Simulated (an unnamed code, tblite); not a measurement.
Removing and adding an electron: CuCp(CO) (C₆H₅CuO). Charge 0, multiplicity 1. Geometry: PBE-D4/def2-SVP. The unnamed code, gas phase; energy differences of separate SCF runs; the oxidised species was run as a doublet alone; the reduced species was run as a doublet alone.

```xyz
13

Cu   -0.173    0.738   -0.730
C    -0.237   -1.407   -0.243
C    -1.077   -0.694    0.676
C    -0.253    0.224    1.409
C     1.096    0.078    0.944
C     1.106   -0.930   -0.077
H    -0.562   -2.188   -0.941
H    -2.157   -0.834    0.803
H    -0.594    0.909    2.195
H     1.968    0.631    1.312
H     1.988   -1.283   -0.626
C    -0.459    1.975   -1.958
O    -0.646    2.783   -2.763
```

The xTB rows come from tblite. Correlated methods freeze 16 core orbitals. The rows differ in basis, and correlated rows in double-zeta sets carry the largest basis error. HOMO above LUMO, or a gap near zero within one spin, warns that the state may not be the lowest or that an electron is smeared out.

```
               level  −HOMO (eV)  vertical IE (eV)  −LUMO (eV)  vertical EA (eV)  HOMO–LUMO gap (eV)  IE − EA (eV)                                                                               remarks
            GFN1-xTB       11.05             13.75        8.47              5.14                2.58          8.61                                                                                     –
            GFN2-xTB        9.80             12.63        8.13              4.51                1.67          8.12                                                                                     –
         HF/def2-SVP           –              6.61           –                 –                   –             –  spin-contaminated (⟨S²⟩ 0.92) (+1 doublet), test for broken spin undecided (singlet)
    PBE-D4/def2-TZVP        5.49              8.18        2.24                 –                3.24             –                                            gap within one spin near zero (+1 doublet)
   PBE-D4/def2-TZVPD        5.53                 –        2.29             -0.39                3.24             –                                                          HOMO above zero (-1 doublet)
 revPBE-D4/def2-TZVP        5.40              8.15        2.14                 –                3.26             –                                            gap within one spin near zero (+1 doublet)
revPBE-D4/def2-TZVPD        5.44                 –        2.19             -0.38                3.25             –                                                          HOMO above zero (-1 doublet)
       CCSD/def2-SVP           –              7.63           –                 –                   –             –  spin-contaminated (⟨S²⟩ 0.92) (+1 doublet), test for broken spin undecided (singlet)
    CCSD(T)/def2-SVP           –              7.76           –                 –                   –             –  spin-contaminated (⟨S²⟩ 0.92) (+1 doublet), test for broken spin undecided (singlet)
```

Run but left out: MP2/def2-SVP (charge +1 doublet: ⟨S²⟩ 0.92, where a pure state has 0.75).   A HOMO above zero means that the electron is unbound at that level or that self-interaction error raises the level; the energy of removing that electron tells which. Raw xTB energy differences between charge states are shifted by several eV; the methods need an empirical correction for them. A negative affinity means that the extra electron isn't bound; its size then hangs on the basis.

Run times (inputs of 13 atoms), wall time, on Intel Xeon at 2.5 GHz: revPBE-D4/def2-TZVP single point in the unnamed code (2 runs), 11 to 61 s each on 4 threads; revPBE-D4/def2-TZVPD single point in the unnamed code (2 runs), 21 s to 1.8 min each on 4 threads; PBE-D4/def2-TZVP single point in the unnamed code (2 runs), 10 s to 2.4 min each on 4 threads; PBE-D4/def2-TZVPD single point in the unnamed code (2 runs), 22 s to 3.2 min each on 4 threads. The times give a sense of scale, and aren't a controlled comparison. The hosts were shared, so the times are rough. The unnamed code was a development build.
